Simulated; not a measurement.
A run on `C[BH][Zn][OH]` with other settings.

```yaml
crystal:
  periodic: [false, false, false]
  atoms:
    - {symbol: C, position_ang: [0.051699, 0.982155, -1.856076]}
    - {symbol: B, position_ang: [-0.179202, -0.588983, -0.740264]}
    - {symbol: Zn, position_ang: [-0.095941, -0.596254, 1.819306]}
    - {symbol: O, position_ang: [-0.015071, -0.459766, 4.048266]}
    - {symbol: H, position_ang: [-0.586941, 0.918025, -3.063101]}
    - {symbol: H, position_ang: [-0.159428, 2.197375, -1.276369]}
    - {symbol: H, position_ang: [1.400057, 0.929134, -2.159941]}
    - {symbol: H, position_ang: [-0.328331, -1.906135, -1.449725]}
    - {symbol: H, position_ang: [-0.086842, -1.475551, 4.677929]}
basis:
  gaussian: {orbitals: def2-TZVPD}
hamiltonian: {xc: {name: HF}}
correlation: {method: mp2}
```

```sh
$ dft run in.yaml --threads 4 --pin off --events-out ev --progress --plain --max-ram 10444MiB
```

It prints (some lines left out):

```
Functional definition: HF
1521 factors; integrals over basis functions are off by at most 1.1e-3 eV
mean field evaluation 1: about -52181.7243 eV, gradient 5.0e1 eV
mean field evaluation 2: about -52181.7879 eV, gradient 5.0e1 eV
mean field evaluation 4: about -52188.5697 eV, gradient 6.0e0 eV
mean field evaluation 8: about -52188.7923 eV, gradient 9.6e-1 eV
mean field evaluation 16: about -52188.7964 eV, gradient 1.4e-6 eV
mean field -52188.79639576 eV, -1917.9028927074 hartree, gradient 1.4e-6 eV, S^2 0.000000; 0 other end points of the search recorded, 0 dependent functions left out
8 core orbitals not correlated: weight in the atoms' cores, before any rotation towards them, 1.000 or more for the frozen orbitals, at most 0.000 for the correlated occupied ones
reference -52188.79639576 eV, -1917.9028927074 hartree; 19, 19 occupied and 183, 183 virtual orbitals, 1521 factors
second order -32.83311369 eV of doubles, -0.00000000 eV of singles
Total energy: -52221.62950945 eV, -1919.1094873804 hartree
```

Run time 2.1 s (4 threads of an Intel Xeon Platinum 8488C on a shared host); peak host memory 0.51 GiB.
